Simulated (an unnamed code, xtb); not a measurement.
One start relaxed at several levels (xtb for GFN2-xTB, else the unnamed code in def2-TZVPD; correlated levels with the program's default frozen cores; the unnamed code runs restricted): [SO2(OH)]−, start shape: pyramidal, angles summing to 284°.

```xyz
5

S     -0.0614     0.6410     0.6227
O     -0.3768     1.0598    -0.7965
O     -1.3304    -0.1646     0.7942
O      0.8733    -0.6796     0.1665
H      0.8953    -0.8565    -0.7870
```
Charge -1, spin multiplicity 1.

MP2 started from a stationary point reached with PBE0-D3(BJ)/def2-TZVPD. Bonds are judged by distance (1.2 times the sum of covalent radii, 1.32 for bridging hydrogen, 1.5 where pieces are held stiffly; atoms across a flat four-ring of two O, N, S or halogen bridges, and doubly bridged s-block atoms, are not joined).

```json
[
 {"level": "GFN2-xTB", "first stationary point": "minimum", "lowering from it (kcal/mol)": "0.0", "final structure": "same bonds, pyramidal, angles summing to 317°", "point group": "C1", "O–S bonds (Å)": "1.476 to 1.817", "O–H bonds (Å)": "0.958", "lowest mode (cm⁻¹)": "144", "rough cost (core-s, shared machine)": "-"},
 {"level": "PBE0-D3(BJ)", "first stationary point": "minimum", "lowering from it (kcal/mol)": "0.0", "final structure": "same bonds, pyramidal, angles summing to 315°", "point group": "C1", "O–S bonds (Å)": "1.473 to 1.726", "O–H bonds (Å)": "0.967", "lowest mode (cm⁻¹)": "209", "rough cost (core-s, shared machine)": "200"},
 {"level": "MP2", "first stationary point": "minimum", "lowering from it (kcal/mol)": "0.0", "final structure": "…", "point group": "C1", "O–S bonds (Å)": "…", "O–H bonds (Å)": "…", "lowest mode (cm⁻¹)": "…", "rough cost (core-s, shared machine)": "500 (from a pre-relaxed start)"}
]
```

Q: Estimate the withheld MP2 entries.

A: 
- MP2, final structure: same bonds, pyramidal, angles summing to 314°
- MP2, O–S bonds (Å): 1.479 to 1.752
- MP2, O–H bonds (Å): 0.974
- MP2, lowest mode (cm⁻¹): 213
